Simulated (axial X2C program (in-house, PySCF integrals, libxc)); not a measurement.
## How long does TsBr take?

A bond scan computed with an axial X2C code built on PySCF integrals. Basis: Ts dyall-v3z [14s16p11d8f], Br dyall-v3z [8s9p6d1f] (cores contracted in-house).

The run was started with this input:
```json
{
 "zs": [
  117,
  35
 ],
 "q": 0,
 "bas": [
  "dyall-v3z",
  "dyall-v3z"
 ],
 "levels": [
  "PBE0",
  "HF",
  "LDA",
  "TPSS"
 ],
 "cc": false,
 "r0": 2.79,
 "npts": 10,
 "nst": 2,
 "ntry": 6
}
```
```bash
python so2c_b.py task.json out
```

Keys: zs atomic numbers; q charge; bas basis sets; levels methods; cc coupled cluster on or off; r0 starting distance in Å; npts points on the curve; nst determinants followed; ntry starts of the search. HF also brings MP2.

Hardware: 1 thread of Arm Neoverse V1 (shared host).

Wall time of one point of each curve, integrals apart:

```json
{"Hamiltonian": "spin-free", "level": "PBE0", "points": "10", "seconds a point": "0.69"}
{"Hamiltonian": "spin-free", "level": "HF", "points": "10", "seconds a point": "0.45"}
{"Hamiltonian": "spin-free", "level": "LDA", "points": "10", "seconds a point": "0.29"}
{"Hamiltonian": "spin-free", "level": "TPSS", "points": "10", "seconds a point": "0.77"}
{"Hamiltonian": "2c", "level": "PBE0", "points": "10", "seconds a point": "1.2"}
{"Hamiltonian": "2c", "level": "HF", "points": "10", "seconds a point": "1"}
{"Hamiltonian": "2c", "level": "LDA", "points": "10", "seconds a point": "0.33"}
{"Hamiltonian": "2c", "level": "TPSS", "points": "10", "seconds a point": "0.81"}
```

The rest:

Search with its distance optimisation 42 s, atoms 9.3 s, whole task 160 s. Coupled cluster runs on the points near the minimum only. The program drops outer points, and coupled cluster, when its time limit (not in the input) nears; MP2, further determinants and curves that did not converge are not in the table.
